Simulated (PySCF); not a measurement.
Ga(H)(Cl)2(NH3) (Cl₂GaH₄N), SMILES N.[Cl][GaH][Cl] (of its parts, which are bonded in the computed structure), neutral, multiplicity 1. Geometry: PBE0-D3(BJ)/def2-SVP. The structure was generated by enumeration; whether it is a known compound was not checked.

These are PBE0-D3(BJ)/def2-SVP run with PySCF 2.14.0 values and carry that method's errors.

Harmonic wavenumbers (cm⁻¹): 113, 127, 129, 151, 367, 395, 406, 536, 590, 669, 678, 1193, 1604, 1624, 2027, 3481, 3611, 3631. Rotational constants (GHz): 3.583, 1.822, 1.497; symmetry number 1.

### Question
Work out the zero-point energy and the ideal-gas rigid-rotor harmonic-oscillator thermochemistry at 298.15 K and 1 atm.

### Answer
ZPE = ½ Σ hcν = ½ × 21333 cm⁻¹ = 30.50 kcal/mol. H − E(el) = 35.57 kcal/mol. Entropy in cal/(mol K): translation 41.09, rotation 27.89, vibration 16.62, total 85.60. G − E(el) = 10.05 kcal/mol. Cp = 24.42 cal/(mol K). Modes under 150 cm⁻¹ make the vibrational entropy uncertain.
